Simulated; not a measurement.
Reaction (redistribution): `C[SiH2]CB(F)F` + `BOC[SiH3]` → `BOC[SiH2]C` + `FB(F)C[SiH3]`

Computed with an electronic-structure code on PBE0-D4/def2-TZVP structures; ΔE is electronic, products minus reactants. CBS: MP2 limit from def2 TZ/QZ plus the TZ coupled-cluster correction, frozen cores. DFT in def2-TZVPP. One conformer a species, not always the lowest.

| level | ΔE (kJ/mol) |
| --- | --- |
| r2SCAN-D4 | 0.0 |
| PBE0-D4 | 0.0 |
| PBE | -0.2 |
| SCS-MP2/def2-TZVPP | -0.4 |

Task: What does CCSD(T)/CBS give? (Best estimate.)

Result: the program gave: -0.2 kJ/mol. The listed levels differ from it by 0.2, 0.2, 0.0, -0.2 kJ/mol.

Largest T1 diagnostic among the species: 0.014.

CCSD(T)/CBS has its own doubt, a few kJ/mol and more with outer-core shells, so smaller differences from it don't rank the levels.

Wall-clock times of runs on species here: CCSD(T)/def2-TZVPP single point (4 runs), 7.5 s to 7.7 min each. They ran on 2 to 4 threads of AMD EPYC 7R13 or Arm Neoverse V1 (where recorded), plus one NVIDIA H100 GPU for one of the runs. Some shared hosts and GPUs; development build.
